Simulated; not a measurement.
Zr4+, configuration [Kr] (the NIST ground configuration).

Calculated with a radial shooting solver on a logarithmic mesh with Libxc functionals: scalar-relativistic Kohn-Sham, PBE, spin-polarised, spherical densities, finite nucleus; Fermi nuclear charge, rms radius 4.2694 fm.

Energy parts (Ry):
| part | energy |
|---|---|
| total | -7191.32483 |
| kinetic | 7394.42101 |
| electron-nucleus | -17202.79051 |
| Hartree | 2842.47482 |
| exchange-correlation | -225.43016 |

Orbitals (lengths in bohr, moments of r in powers of bohr):
orbital  occ.  eigenvalue (Ry)     <r^2>
1s          2        -1313.245  0.001853
2s          2        -184.7078   0.03117
2p          6        -165.0576   0.02455
3s          2        -32.89900    0.2408
3p          6        -26.49656    0.2486
3d         10        -15.99291    0.2470
4s          2         -7.02490     1.597
4p          6         -5.35078     1.968

The highest occupied level is 4p at -72.801 eV. Summed over all electrons, <r^2> = 19.66 bohr^2, which gives a Langevin (diamagnetic) susceptibility term of -15.6 x 10^-6 cm^3/mol. For comparison, the ionisation energy in NIST's Atomic Spectra Database is 80.35 eV (semi-empirical). In exact Kohn-Sham theory the highest level is minus the ionisation energy, but local and semilocal functionals leave it too shallow, through self-interaction and a potential that decays too fast; potentials with the right tail come closer. The density falls to 0.001 e/bohr^3 at r = 2.89 bohr.

Time and hardware: the run behind this took 0.16 s of wall time on one thread of Arm Neoverse V2. The host was shared with other jobs.
